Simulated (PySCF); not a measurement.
Isomers of C8H13ClO, mass 160.065 u with the commonest isotopes. Level of theory: PBE0/pcSseg-1 in PySCF (dipole) on a GFN2-xTB geometry, gas phase. One conformer each, none proved a minimum here; rigid rotors.

**Question.** Order these by rotational constant C, smallest first.
A. `[CH3:1][C@@H:2]1[CH2:3]/[C:4](=[CH:5]\[Cl:6])[CH2:7][CH2:8][CH2:9][O:10]1` with C1–C2–C3–C4 166°, C2–C3–C4–C5 -88°, C3–C4–C7–C8 -38°, C4–C7–C8–C9 -39°
B. `[CH3:1][C@@H:2]1[CH2:3][CH2:4][CH2:5][C@:6]1([CH3:7])[C:8](=[O:9])[Cl:10]` with C5–C6–C8–O9 -27°, C1–C2–C3–C4 -160°, C2–C3–C4–C5 15°, C3–C4–C5–C6 10°, C4–C5–C6–C7 -151°
C. `[CH3:1][CH:2]([CH3:3])[C@@:4]1([CH3:5])[CH2:6][C@@H:7]1[C:8](=[O:9])[Cl:10]` with C1–C2–C4–C5 63°, C6–C7–C8–O9 -20°
D. `[CH2:1]=[CH:2][C@@:3]([CH3:4])([CH2:5][CH2:6][CH3:7])[C:8](=[O:9])[Cl:10]` with C1–C2–C3–C4 -122°, C2–C3–C5–C6 175°, C3–C5–C6–C7 -175°, C2–C3–C8–O9 115°
E. `[CH3:1][CH:2]([CH3:3])[C@H:4]1[CH2:5][C@@H:6]([C:7](=[O:8])[Cl:9])[CH2:10]1` with C1–C2–C4–C5 67°, C5–C6–C7–O8 3°, C2–C4–C5–C6 131°, C4–C5–C6–C7 -126°, C5–C6–C10–C4 10°, C2–C4–C10–C6 -130°
F. `[CH2:1]=[CH:2][C@@H:3]([Cl:4])[C:5]([CH3:6])([CH3:7])[CH2:8][CH:9]=[O:10]` with C1–C2–C3–Cl4 -22°, C2–C3–C5–C6 -61°, C3–C5–C8–C9 -59°, C5–C8–C9–O10 2°

**Answer.** E (488.3 MHz), C (586.7 MHz), A (623.8 MHz), F (782.6 MHz), D (803.3 MHz), B (890.6 MHz).

**Question.** Order these by rotational constant B, largest first.
A. `[CH3:1][C@@H:2]1[C@@H:3]([C:4](=[O:5])[Cl:6])[CH2:7][CH2:8][C@@H:9]1[CH3:10]` with C2–C3–C4–O5 92°, C1–C2–C3–C4 92°, C2–C3–C7–C8 -4°, C3–C7–C8–C9 28°, C7–C8–C9–C10 80°
B. `[CH3:1][C@@H:2]1[CH2:3][CH2:4][CH2:5][C@:6]1([CH3:7])[C:8](=[O:9])[Cl:10]` with C5–C6–C8–O9 -27°, C1–C2–C3–C4 -160°, C2–C3–C4–C5 15°, C3–C4–C5–C6 10°, C4–C5–C6–C7 -151°
C. `[CH3:1][CH:2]([CH3:3])[C@H:4]1[CH2:5][C@@H:6]([C:7](=[O:8])[Cl:9])[CH2:10]1` with C1–C2–C4–C5 67°, C5–C6–C7–O8 3°, C2–C4–C5–C6 131°, C4–C5–C6–C7 -126°, C5–C6–C10–C4 10°, C2–C4–C10–C6 -130°
D. `[CH2:1]=[CH:2][C@@H:3]([CH3:4])[C:5]([CH3:6])([CH3:7])[C:8](=[O:9])[Cl:10]` with C1–C2–C3–C4 131°, C2–C3–C5–C6 64°, C3–C5–C8–O9 123°
E. `[CH3:1][C@@H:2]1[CH2:3]/[C:4](=[CH:5]\[Cl:6])[CH2:7][CH2:8][CH2:9][O:10]1` with C1–C2–C3–C4 166°, C2–C3–C4–C5 -88°, C3–C4–C7–C8 -38°, C4–C7–C8–C9 -39°
F. `[CH3:1][CH:2]([CH3:3])[C@@:4]1([CH3:5])[CH2:6][C@@H:7]1[C:8](=[O:9])[Cl:10]` with C1–C2–C4–C5 63°, C6–C7–C8–O9 -20°
G. `[CH2:1]=[CH:2][C@@:3]([CH3:4])([CH2:5][CH2:6][CH3:7])[C:8](=[O:9])[Cl:10]` with C1–C2–C3–C4 -122°, C2–C3–C5–C6 175°, C3–C5–C6–C7 -175°, C2–C3–C8–O9 115°

**Answer.** B (945.5 MHz), G (904.3 MHz), E (878.6 MHz), D (825.1 MHz), A (796.7 MHz), F (662.4 MHz), C (525.7 MHz).

**Question.** Order these by out-of-plane moment Σ m c² = (Ia + Ib − Ic)/2, largest first.
A. `[CH2:1]=[CH:2][C@@:3]([CH3:4])([CH2:5][CH2:6][CH3:7])[C:8](=[O:9])[Cl:10]` with C1–C2–C3–C4 -122°, C2–C3–C5–C6 175°, C3–C5–C6–C7 -175°, C2–C3–C8–O9 115°
B. `[CH3:1][C@@H:2]1[CH2:3]/[C:4](=[CH:5]\[Cl:6])[CH2:7][CH2:8][CH2:9][O:10]1` with C1–C2–C3–C4 166°, C2–C3–C4–C5 -88°, C3–C4–C7–C8 -38°, C4–C7–C8–C9 -39°
C. `[CH3:1][CH:2]([CH3:3])[C@@:4]1([CH3:5])[CH2:6][C@@H:7]1[C:8](=[O:9])[Cl:10]` with C1–C2–C4–C5 63°, C6–C7–C8–O9 -20°
D. `[CH3:1][CH:2]([CH3:3])[C@H:4]1[CH2:5][C@@H:6]([C:7](=[O:8])[Cl:9])[CH2:10]1` with C1–C2–C4–C5 67°, C5–C6–C7–O8 3°, C2–C4–C5–C6 131°, C4–C5–C6–C7 -126°, C5–C6–C10–C4 10°, C2–C4–C10–C6 -130°
E. `[CH3:1][C@@H:2]1[CH2:3][CH2:4][CH2:5][C@:6]1([CH3:7])[C:8](=[O:9])[Cl:10]` with C5–C6–C8–O9 -27°, C1–C2–C3–C4 -160°, C2–C3–C4–C5 15°, C3–C4–C5–C6 10°, C4–C5–C6–C7 -151°
F. `[CH2:1]=[CH:2][C@@H:3]([CH3:4])[C:5]([CH3:6])([CH3:7])[C:8](=[O:9])[Cl:10]` with C1–C2–C3–C4 131°, C2–C3–C5–C6 64°, C3–C5–C8–O9 123°
G. `[CH2:1]=[CH:2][C@@H:3]([Cl:4])[C:5]([CH3:6])([CH3:7])[CH2:8][CH:9]=[O:10]` with C1–C2–C3–Cl4 -22°, C2–C3–C5–C6 -61°, C3–C5–C8–C9 -59°, C5–C8–C9–O10 2°

**Answer.** A (181.27 u·Å²), F (136.62 u·Å²), E (135.04 u·Å²), G (124.48 u·Å²), C (77.12 u·Å²), D (63.08 u·Å²), B (50.02 u·Å²).

| SMILES | point group | Ia (u·Å²) | Ib (u·Å²) | Ic (u·Å²) | κ | μa (D) | μb (D) | μc (D) |
| --- | --- | --- | --- | --- | --- | --- | --- | --- |
| C[C@@H]1C/C(=C\Cl)CCCO1 | C1 | 335.03 | 575.21 | 810.19 | -0.42 | 0.76 | 1.60 | 0.16 |
| CC(C)[C@H]1C[C@@H](C(=O)Cl)C1 | C1 | 199.78 | 961.27 | 1034.89 | -0.96 | 2.63 | 0.86 | 1.80 |
| C=C[C@@](C)(CCC)C(=O)Cl | C1 | 432.80 | 558.88 | 629.13 | -0.45 | 1.50 | 2.51 | 0.67 |
| C=C[C@@H](Cl)C(C)(C)CC=O | C1 | 330.83 | 563.93 | 645.80 | -0.70 | 0.43 | 1.83 | 1.80 |
| C[C@@H]1[C@@H](C(=O)Cl)CC[C@@H]1C | C1 | 261.91 | 634.34 | 796.31 | -0.75 | 3.09 | 1.01 | 0.76 |
| CC(C)[C@@]1(C)C[C@@H]1C(=O)Cl | C1 | 252.59 | 762.99 | 861.34 | -0.89 | 3.65 | 0.52 | 1.15 |
| C[C@@H]1CCC[C@]1(C)C(=O)Cl | C1 | 303.00 | 534.50 | 567.43 | -0.86 | 1.91 | 1.50 | 1.91 |
| C=C[C@@H](C)C(C)(C)C(=O)Cl | C1 | 317.43 | 612.53 | 656.71 | -0.87 | 2.97 | 0.06 | 0.68 |

Run times: 8 timed runs behind this (PBE0/pcSseg-1 NMR shielding; inputs of 23 atoms) took 60 s to 5.6 min of wall time each (median 2.5 min), on one thread of various Arm Neoverse and Intel Xeon processors (where recorded). Some hosts were shared with other jobs.
